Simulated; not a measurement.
Intended: C$_{4}$H$_{16}$As$_{2}$Ga$_{2}$, singlet, at the geometry of the source list, B3LYP/3-21G.

The input:
Input:
```yaml
crystal:
  periodic: [false, false, false]
  atoms:
    - {symbol: Ga, position: [1.20100000, 0.83860000, 0.12170000]}
    - {symbol: Ga, position_ang: [-1.32240000, -0.94730000, -0.36570000]}
    - {symbol: As, position_ang: [-0.42930000, 2.67320000, -0.00500000]}
    - {symbol: H, position_ang: [0.73920000, 3.56280000, -0.38800000]}
    - {symbol: H, position_ang: [-0.12980000, 2.97890000, 1.44630000]}
    - {symbol: C, position_ang: [2.10920000, 0.19890000, 1.85870000]}
    - {symbol: H, position_ang: [1.70430000, -0.75590000, 2.21220000]}
    - {symbol: H, position_ang: [2.00280000, 0.92490000, 2.67320000]}
    - {symbol: H, position_ang: [3.18000000, 0.04880000, 1.68250000]}
    - {symbol: C, position_ang: [1.96710000, 0.03220000, -1.61560000]}
    - {symbol: H, position_ang: [2.17440000, -1.04250000, -1.52080000]}
    - {symbol: H, position_ang: [2.91060000, 0.51420000, -1.90020000]}
    - {symbol: H, position_ang: [1.27270000, 0.16280000, -2.45600000]}
    - {symbol: As, position_ang: [0.07340000, -2.95450000, -0.63230000]}
    - {symbol: H, position_ang: [-1.00500000, -3.71430000, 0.11350000]}
    - {symbol: H, position_ang: [0.72130000, -2.62490000, 0.69410000]}
    - {symbol: C, position_ang: [-1.94040000, -0.24730000, 1.47780000]}
    - {symbol: H, position_ang: [-2.56620000, -0.96400000, 2.02160000]}
    - {symbol: H, position_ang: [-2.52510000, 0.67300000, 1.35320000]}
    - {symbol: H, position_ang: [-1.08380000, -0.01050000, 2.12400000]}
    - {symbol: C, position_ang: [-2.14680000, 0.02100000, -1.98430000]}
    - {symbol: H, position_ang: [-2.60740000, -0.68490000, -2.68650000]}
    - {symbol: H, position_ang: [-1.38460000, 0.57710000, -2.54480000]}
    - {symbol: H, position_ang: [-2.91520000, 0.73980000, -1.67960000]}
basis:
  gaussian:
    orbitals: 3-21G.json
hamiltonian:
  xc: b3lyp
```
The basis file holds 3-21G in the JSON format of the Basis Set Exchange.

It wrote (shortened):

```
Error: invalid value for `crystal.atoms`: an atom of a molecule in open space has symbol and position_ang alone
```

Question: What went wrong, and how is it mended?

Answer: position was typed without its unit. The program stops before any SCF cycle: `Error: invalid value for 'crystal.atoms': an atom of a molecule in open space has symbol and position_ang alone`. Mend: position_ang.
```diff
   atoms:
-    - {symbol: Ga, position: [1.20100000, 0.83860000, 0.12170000]}
+    - {symbol: Ga, position_ang: [1.20100000, 0.83860000, 0.12170000]}
```
The mended run converges to -8442.49499 Eh.
